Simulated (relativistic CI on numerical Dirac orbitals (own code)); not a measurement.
## Ions with 7 electrons, Ho⁶⁰⁺ to Rn⁷⁹⁺

Computed by Dirac-Coulomb-Breit CI, KLI orbitals optimised for each configuration, model QED (radiative potential, 1s self-energy scaled to tabulated hydrogen-like ionisation energies), unscaled Slater integrals (own radial code, finite nucleus).

Configuration list (outside the closed core 1s2): 2s²2p³, 2s2p⁴, 2p⁵, 2p⁴3s, 2s²2p²3s, 2p⁴3p, 2p⁴3d. Levels of other configurations are missing.

Energies above each ion's lowest level, in eV. Levels are followed by their leading LS label, which can pass from one level to another where the coupling changes.

```
  Ion  2s²2p³ ²P°3/2  2s²2p³ ⁴S°3/2  2s²2p³ ²D°5/2  2s²2p³ ²P°1/2  2s2p⁴ ⁴P5/2  2s2p⁴ ²S1/2  2s2p⁴ ²P3/2
Ho⁶⁰⁺              0         874.45         897.29         941.48       1171.7       1265.1       1266.7
Er⁶¹⁺              0         936.58         959.53         1004.9       1240.6       1335.9       1337.5
Tm⁶²⁺              0         1002.2         1025.2         1071.7       1313.1       1410.3       1411.9
Yb⁶³⁺              0         1071.5         1094.6         1142.2       1389.3       1488.4         1490
Lu⁶⁴⁺              0         1144.5         1167.7         1216.5       1469.4       1570.5         1572
Hf⁶⁵⁺              0         1221.6         1244.8         1294.8       1553.6       1656.8       1658.3
Ta⁶⁶⁺              0         1302.8         1326.1         1377.3       1642.2       1747.3       1748.8
 W⁶⁷⁺              0         1388.3         1411.6         1464.1       1735.2       1842.3       1843.8
Re⁶⁸⁺              0         1478.4         1501.7         1555.5       1832.8         1942       1943.5
Os⁶⁹⁺              0         1573.2         1596.6         1651.6       1935.3       2046.6         2048
Ir⁷⁰⁺              0           1673         1696.3         1752.6       2042.9       2156.3       2157.7
Pt⁷¹⁺              0           1778         1801.3         1858.9       2155.8       2271.3       2272.7
Au⁷²⁺              0         1888.4         1911.6         1970.5       2274.3       2391.9       2393.3
Hg⁷³⁺              0         2004.4         2027.6         2087.9       2398.5       2518.3       2519.6
Tl⁷⁴⁺              0         2126.3         2149.5         2211.1       2528.9       2650.8       2652.1
Pb⁷⁵⁺              0         2254.5         2277.5         2340.5       2665.4       2789.6       2790.9
Bi⁷⁶⁺              0         2389.1           2412         2476.4       2808.7         2935       2936.3
At⁷⁸⁺              0         2678.9         2701.5         2768.8       3116.1         3247       3248.3
Rn⁷⁹⁺              0         2834.6         2857.1         2925.9       3280.3       3413.6       3414.9
```

The lowest level keeps the configuration 2s²2p³ and J = 3/2 throughout.

Between Z = 82 and 86 the energy of 2s²2p³ ⁴S°3/2 follows a local power law Z^4.8. For orientation: electrostatic splittings inside a shell grow about linearly with the screened charge, excitations that change n as its square, and fine structure as its fourth power; written in Z itself the exponents are larger, since the screened charge grows faster in proportion.

Time and hardware: 19 timed runs behind this took 0.28 to 0.36 s of wall time each (median 0.29 s), on one thread (processor not recorded).
